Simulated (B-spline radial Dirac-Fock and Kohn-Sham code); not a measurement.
**Auger decay of the 1s hole in Pa³⁺**

System: Pa³⁺, [Rn] 5f2, inside a Watson sphere of charge -3 and radius 3 Å (a model of the Madelung potential; inside it an electron's potential energy is raised by 14.4 eV).

Level of theory: independent-particle rates on relativistic LDA orbitals of the hole state (multipoles up to L = 3, Coulomb Auger matrix elements, transition energies from Dirac-Fock); an atomic code on a B-spline grid. Kinetic energies are configuration averages from the vacuum level; the two-hole energies are estimated from single-hole states. The rates lack the Breit term, which in heavy atoms raises K-L1L1 and K-L1L2.

```csv
transition,kinetic energy (eV),width (meV),share (%)
K-L1L1,70042.1,197,9.8
K-L1L2,70847.8,311,15.4
K-L1L3,74466.6,176,8.7
K-L2L3,75204.3,388,19.2
K-L3L3,78816.5,126,6.3
K-L1M1,85974.5,80.7,4.0
K-L1M2,86317.8,72.5,3.6
K-L2M3,87959.1,80.3,4.0
K-L3M2,90699.8,69.4,3.4
K-L3M3,91551.3,52.7,2.6
```

The listed channels hold 77 % of the non-radiative rate. Summed by principal shells, of 2.02 eV in all: KLL 60.4 %, KLM 26.2 %, KLN 6.8 %, KMM 2.7 %, KLO 1.6 %, KMN 1.4 %.

Values without a named source are computed, but for edge energies of neutral atoms, which are taken from tables.
